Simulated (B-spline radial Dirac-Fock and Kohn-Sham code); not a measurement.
## Binding energies of Es²⁶⁺

System: the Es²⁶⁺ ion in the configuration [Xe] 4f14 5d5; nuclear rms radius 5.8505 fm (A = 252).

Calculated with a radial atomic solver, using Dirac-Fock (average of configuration) total-energy differences with a finite nucleus, the Breit interaction including its frequency dependence, and self-energy and vacuum-polarisation corrections. The model has no electron correlation. Energies are counted from the vacuum level.

All terms are in eV, carry their sign (relaxation lowers the binding energy) and add up to the binding energy; ⟨r⟩ is the mean radius of the orbital in the initial state.

```
subshell  −ε (Koopmans)  relaxation    Breit  self-energy  vacuum polarisation  binding energy  ⟨r⟩ (bohr)
       K       140158.7      -98.90  -622.65      -463.37               129.66        139103.4       0.012
      L1        27695.4      -54.03   -80.68       -79.90                21.86         27502.7       0.050
      L2        26775.8      -60.44  -133.52       -10.18                 3.38         26575.1       0.040
      L3        21221.0      -52.74   -66.89        -7.46                -0.61         21093.3       0.052
      M1         7748.9      -26.14   -16.71       -18.81                 5.19          7692.4       0.131
      M2         7329.0      -27.89   -27.86        -2.91                 0.89          7271.2       0.123
      M3         6011.0      -23.85   -13.14        -2.05                -0.19          5971.8       0.143
      M4         5362.1      -27.70   -12.08         1.10                -0.22          5323.2       0.123
      M5         5108.7      -26.41    -8.10         0.48                -0.20          5074.4       0.128
      N1         2589.5       -8.07    -4.25        -5.19                 1.44          2573.4       0.283
      N2         2394.2       -8.32    -7.08        -0.71                 0.24          2378.3       0.280
      N3         2030.7       -6.54    -2.97        -0.49                -0.07          2020.6       0.316
      N4         1722.9       -7.03    -2.40         0.34                -0.07          1713.8       0.310
      N5         1657.3       -6.52    -1.40         0.18                -0.07          1649.5       0.321
      N6         1253.6       -7.54    -0.45         0.32                -0.05          1245.9       0.302
      N7         1235.6       -7.26     0.01         0.25                -0.05          1228.6       0.307
      O1         1079.1       -1.25    -1.26        -1.52                 0.42          1075.5       0.560
      O2          991.4       -1.24    -1.99        -0.19                 0.07           988.0       0.572
      O3          886.1       -0.92    -0.82        -0.13                -0.02           884.2       0.632
    O4,5          746.7       -0.78    -0.43         0.08                -0.02           745.6       0.679
```

For the deepest level, K (1s), the Breit terms make up -0.448 % of the binding energy, QED -0.240 % and orbital relaxation -0.071 %.

Spin-orbit splittings: 2p 5481.7 eV, 3p 1299.4 eV, 3d 248.8 eV, 4p 357.7 eV, 4d 64.28 eV, 4f 17.37 eV, 5p 103.9 eV.

Going to the tabulated ground configuration of the next ion removes an electron from O4,5 (5d), computed at 745.6 eV. NIST lists 738 ± 4 eV as the ionisation energy of this species (theoretical), -7.58 eV from the computed value. Where a p, d or f shell is open in either ion the computed value averages over both j values and all terms, while the table refers to the lowest levels; that difference holds spin-orbit splitting (largest in heavy or highly charged ions), term energies where several electrons share open shells, and correlation, and it can reach 10 % or more.
